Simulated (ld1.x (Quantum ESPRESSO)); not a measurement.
## Building the ultrasoft potential for polonium (Po) (PBE, scalar-relativistic).

ld1.x (Quantum ESPRESSO) 7.5 was run on this input:

```
&input
   title='Po', zed=84., rel=1, dft='PBE', iswitch=3,
   config='[Xe] 4f14 5d10 6s1.5 6p4.5 6d-2',
   nld=3, rlderiv=2.30, eminld=-3.0, emaxld=5.0, deld=0.02
 /
 &inputp
   pseudotype=3, tm=.true., lloc=-1, rcloc=1.80,
   nlcc=.true., rcore=1.30,
   which_augfun='PSQ', rmatch_augfun_nc=.true.,
   file_pseudopw='Po.UPF', file_wfcaegen='ae.wfc', file_wfcncgen='nc.wfc', file_beta='beta', file_chi='chi', file_wfcusgen='us.wfc'
 /
5
6S  1  0   1.50   0.00  1.40  1.85  0.0
6S  1  0   0.00  -0.30  1.40  1.85  0.0
6P  2  1   4.50   0.00  1.80  1.95  0.0
6P  2  1   0.00   4.10  1.80  1.95  0.0
6D  3  2  -2.00   0.05  1.95  2.10  0.0
 &test
   configts(1)='6s1.5 6p4.5'
 /
```

Command:

```bash
ld1.x < Po.in > Po.out
```

The program printed (shortened: banner, matrices, multipoles, cross overlaps and the repeated all-electron block are left out):

```
[... start of the log left out ...]
     s(4D/4D) =  1.000000  <r> =   0.4143  <r2> =    0.1979  r(max) =   0.3750
     s(4F/4F) =  1.000000  <r> =   0.4290  <r2> =    0.2190  r(max) =   0.3351
     s(5D/5D) =  1.000000  <r> =   1.1725  <r2> =    1.5840  r(max) =   0.9942
     s(6S/6S) =  1.000000  <r> =   2.0445  <r2> =    4.7200  r(max) =   1.7890
     s(6P/6P) =  1.000000  <r> =   2.7861  <r2> =    8.9470  r(max) =   2.2972

     ------------------------ End of All-electron run ------------------------

     --------------------- Generating US pseudopotential ---------------------

      Generating local potential from pseudized AE potential:
      Matching radius rcloc =   1.8000

      Local pseudo, rcloc= 1.812 Estimated cut-off energy=     7.66 Ry

      Computing core charge for nlcc:

       r > 1.31 : true rho core
       r < 1.31 : rho core = a sin(br)/r    a=  16.56  b=   1.98

      Integrated core pseudo-charge :  15.53
      Wfc-us  6S rcutus= 1.857  Estimated cut-off energy=    13.14 Ry
      Wfc-us  6S rcutus= 1.857  Estimated cut-off energy=    14.61 Ry
      Wfc-us  6P rcutus= 1.953  Estimated cut-off energy=    18.79 Ry
      Wfc-us  6P rcutus= 1.953  Estimated cut-off energy=    26.71 Ry
      Wfc-us  6D rcutus= 2.105  Estimated cut-off energy=    48.89 Ry

     Q pseudized with Bessel functions
     Expected ecutrho=     126.9923 due to l1=  0   l2=  2

 %%%%%%%%%%%%%%%%%%%%%%%%%%%%%%%%%%%%%%%%%%%%%%%%%%%%%%%%%%%%%%%%%%%%%%%%%%%%%%
     Error in routine chargeps (1):
     negative rho
 %%%%%%%%%%%%%%%%%%%%%%%%%%%%%%%%%%%%%%%%%%%%%%%%%%%%%%%%%%%%%%%%%%%%%%%%%%%%%%

     stopping ...
```

The run stopped because the spherical valence density built from the smooth waves and the augmentation charge turned negative at some radius.

The run took about 1.1 s on one core of a shared server CPU.
